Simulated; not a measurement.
Problem. Calculated with a radial shooting solver on a logarithmic mesh with Libxc functionals: Dirac Kohn-Sham, PBE, spin-unpolarised, spherical densities, point nucleus; open shells fill j = l - 1/2 first. Each species is in its NIST ground configuration. Rank Sc, Lu, Lr by Delta-SCF ionisation energy (eV), largest first.

Solution. Sc 6.895, Lu 5.447, Lr 4.704.

Cost: 6 timed runs behind this took 0.13 to 0.33 s of wall time each (median 0.28 s), on one thread (processor not recorded).
